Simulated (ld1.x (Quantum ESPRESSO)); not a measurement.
**Scattering properties, PAW potential for zinc (Zn)**

```
Element                 : zinc
Generator               : ld1.x (Quantum ESPRESSO) 7.5
Type                    : PAW
Functional              : PBEsol
Relativity              : scalar-relativistic
Frozen core             : [Ne]
Valence charge          : 20
Reference configuration : 3s2 3p6 3d10 4s0 4p0 (charge +2)
Partial waves           : 3s (bound): rcut 0.90, rcutus 1.10 bohr; 4s (bound, empty): rcut 0.90, rcutus 1.10 bohr; 3p (bound): rcut 1.00, rcutus 1.15 bohr; 4p (bound, empty): rcut 1.00, rcutus 1.15 bohr; 3d (bound): rcut 1.25, rcutus 1.45 bohr; 3d channel at 1.75 Ry: rcut 1.25, rcutus 1.45 bohr
Local potential         : all-electron potential smoothed inside 1.25 bohr (lloc = -1)
Core correction         : Bessel-smoothed model core inside 0.80 bohr
Augmentation charge     : BESSEL, radius 0.70 bohr
```

The phase is arctan(r·u′/u) with u = r·R(r), unwrapped; energies in Ry, scanned from -13 to 5 Ry. A pole is an energy at which the radial function vanishes at the test radius. The pseudo phase is shifted by a multiple of π to meet the all-electron one at the reference energy, and phase errors are pseudo minus all-electron; the curves can meet again beyond the range given. Levels narrower than the energy grid can be missing from the lists of poles.

Problem. For each channel, where are the poles, and over which energies does the pseudopotential scatter like the atom?

Solution.

```tsv
channel	radius (bohr)	reference energy (Ry)	poles, all-electron	poles, pseudo	unbroken range about the reference energy with phases within 0.05 rad	phase error 1 Ry above the reference energy (rad)
s	1.60	-1.68	-10.85	-10.86	below 5.0	-0.006
p	1.60	-1.13	-7.40	-7.40	the whole range	-0.000
d	1.60	-2.27	-1.63	-1.63	below 3.8	+0.002
```

The ghost test of this file was not conclusive. Its overlap operator is not positive definite in a basis up to 400 Ry (lowest eigenvalue s -0.39), so the file is unfit for use: the generalised eigenproblem breaks down once the basis is large enough, and its test numbers describe a broken file.

Phases in the p channel:

| E (Ry) | all-electron | pseudo |
| --- | --- | --- |
| -13.00 | 1.368 | 1.368 |
| -12.04 | 1.355 | 1.355 |
| -11.08 | 1.338 | 1.338 |
| -10.12 | 1.312 | 1.312 |
| -9.16 | 1.263 | 1.263 |
| -8.20 | 1.007 | 1.007 |
| -7.24 | -1.635 | -1.635 |
| -6.28 | -1.768 | -1.768 |
| -5.32 | -1.822 | -1.822 |
| -4.36 | -1.869 | -1.870 |
| -3.40 | -1.925 | -1.925 |
| -2.44 | -2.001 | -2.001 |
| -1.48 | -2.119 | -2.119 |
| -0.52 | -2.334 | -2.334 |
| 0.44 | -2.775 | -2.776 |
| 1.40 | -3.509 | -3.513 |
| 2.36 | -4.061 | -4.066 |
| 3.32 | -4.329 | -4.334 |
| 4.28 | -4.470 | -4.475 |

The run behind this took 3.5 s (wall time) on one thread (processor not recorded).
